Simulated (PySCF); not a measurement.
H3OSb (SMILES [OH][SbH2]), singlet, geometry from GFN2-xTB (core potentials on Sb); PBE0/def2-SVP, IEF-PCM(water) in PySCF.

This input is right and runs as meant.

PySCF was given this input:
```python
from pyscf import gto, scf, dft, solvent

mol = gto.M(
    atom='''
Sb   -0.14448549   -0.18461536    0.17425384
H    -1.53734331    0.09115519   -0.76959689
H     0.31342671   -1.37049382   -0.92729002
O     0.94224202    1.09534782   -0.84853962
H     1.05474069    1.93193918   -0.40174183
''',
    basis='def2-svp',
    ecp={'Sb': 'def2-svp'},
    verbose=4,
)

mf = dft.RKS(mol)
mf.xc = 'pbe0'
mf = mf.PCM()
mf.with_solvent.method = 'IEF-PCM'
mf.with_solvent.eps = 78.3553
mf.kernel()
```

It converges to -317.11863 Eh.

Edit:
```diff
 mf = mf.PCM()
-mf.with_solvent.method = 'IEF-PCM'
+mf.with_solvent.method = 'IEFPCM-SMD'
 mf.with_solvent.eps = 78.3553
```

**Question.** Predict the outcome of the edited job.

**Answer.** The model's name is misspelt. The program stops before any SCF cycle: `RuntimeError: Unknown implicit solvent model: IEFPCM-SMD`.

Edit:
```diff
 mf.with_solvent.method = 'IEF-PCM'
-mf.with_solvent.eps = 78.3553
+mf.with_solvent.eps = 1.78
 mf.kernel()
```

**Question.** What does the program do after this edit?

**Answer.** The optical dielectric constant of water was typed for the static one. The run ends without an error, but with the wrong result: -317.11323 Eh against -317.11863 Eh for the correct input (3.39 kcal/mol).

Edit:
```diff
 mf.xc = 'pbe0'
-mf = mf.PCM()
-mf.with_solvent.method = 'IEF-PCM'
-mf.with_solvent.eps = 78.3553
+mf.PCM()
 mf.kernel()
```

**Question.** What does the program do after this edit?

**Answer.** mf.PCM() returns a new object, which wasn't kept. The run ends without an error, but with the wrong result: -317.11074 Eh against -317.11863 Eh for the correct input (4.95 kcal/mol).
